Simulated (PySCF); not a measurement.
## TDDFT excited states: CHAgO2

Compound: Ag(CO)(OH), CHAgO₂ (singlet state).
Structure used (PBE0-D3(BJ)/def2-SVP), in Å, numbered top down from 1:
```
atom  x, y, z in Å
Ag1   -0.0123    0.1472   -0.1512
C2    -0.0866    0.1690    1.8094
O3    -0.1281    0.1531    2.9377
O4     0.0504    0.2017   -2.1043
H5     0.1766   -0.6711   -2.4916
```

Computed, not measured: PySCF 2.14.0, density-fitted response routines, TDDFT CAM-B3LYP/def2-SVPD, vertical, gas phase, core orbitals frozen in the response, def2 core potentials past Kr. Spin–orbit coupling is left out.

Q: List the vertical singlet excitations with oscillator strengths and describe the spectrum.

A: 

```json
{"state": "S1", "λ (nm)": "295.1", "E (eV)": "4.20", "f": "0.0000", "symmetry": "–", "main configurations (H = HOMO, L = LUMO)": "H→L (95%)"}
{"state": "S2", "λ (nm)": "283.4", "E (eV)": "4.38", "f": "0.025", "symmetry": "A′", "main configurations (H = HOMO, L = LUMO)": "H-1→L (78%), H→L+1 (17%)"}
{"state": "S3", "λ (nm)": "281.3", "E (eV)": "4.41", "f": "0.024", "symmetry": "A″", "main configurations (H = HOMO, L = LUMO)": "H-1→L+1 (92%)"}
{"state": "S4", "λ (nm)": "264.4", "E (eV)": "4.69", "f": "0.081", "symmetry": "A′", "main configurations (H = HOMO, L = LUMO)": "H→L+1 (74%), H-1→L (13%), H-2→L (9%)"}
{"state": "S5", "λ (nm)": "222.2", "E (eV)": "5.58", "f": "0.046", "symmetry": "A″", "main configurations (H = HOMO, L = LUMO)": "H→L+2 (90%)"}
{"state": "S6", "λ (nm)": "211.5", "E (eV)": "5.86", "f": "0.0093", "symmetry": "A″", "main configurations (H = HOMO, L = LUMO)": "H-2→L+1 (88%)"}
{"state": "S7", "λ (nm)": "205.5", "E (eV)": "6.03", "f": "0.033", "symmetry": "A′", "main configurations (H = HOMO, L = LUMO)": "H-2→L (59%), H-1→L+2 (28%)"}
{"state": "S8", "λ (nm)": "196.1", "E (eV)": "6.32", "f": "0.150", "symmetry": "A′", "main configurations (H = HOMO, L = LUMO)": "H-1→L+2 (57%), H-2→L (20%)"}
{"state": "S9", "λ (nm)": "191.5", "E (eV)": "6.48", "f": "0.0004", "symmetry": "–", "main configurations (H = HOMO, L = LUMO)": "H-3→L (66%), H-4→L+1 (33%)"}
{"state": "S10", "λ (nm)": "191.5", "E (eV)": "6.48", "f": "0.0004", "symmetry": "–", "main configurations (H = HOMO, L = LUMO)": "H-4→L (66%), H-3→L+1 (33%)"}
```

Triplets, Tamm–Dancoff:

```
state  E (eV)  λ (nm)  main configurations (H = HOMO, L = LUMO)
   T1    4.03   307.3                               H→L+1 (87%)
   T2    4.11   301.6                   H-1→L (80%), H-2→L (8%)
   T3    4.12   301.0                  H→L (65%), H-1→L+1 (27%)
   T4    4.17   297.1                  H-1→L+1 (60%), H→L (29%)
```

The lowest singlet comes at 295 nm (405 kJ/mol) in the ultraviolet; it is dark (f under 0.0005); its leading configuration is HOMO→LUMO (95%). The most intense listed level is S8 at 6.32 eV (196 nm, f = 0.150), 2.12 eV above S1. S9/S10 lie within about 0.01 eV of each other. For S1 the Löwdin share of silver is 11% in HOMO and 25% in LUMO; for S8 the Löwdin share of silver is 27% in HOMO-1 and 77% in LUMO+2. Of the 10 states listed, 6 reach f = 0.01 and 3 stay under 0.0005. The listed states span 2.27 eV, and the widest gap between neighbours is 0.89 eV (S4 to S5). The vertical ionisation energy (ΔSCF) is 9.37 eV, 2.89 eV above S10. Symmetry labels in Cs follow from the direction of the transition dipole and are given only for states with f of 0.002 or more. Singlets were solved by full linear response, triplets in the Tamm–Dancoff approximation.

The TDDFT CAM-B3LYP/def2-SVPD run behind this (5 atoms in its input) took 38 s on one thread (processor not recorded).
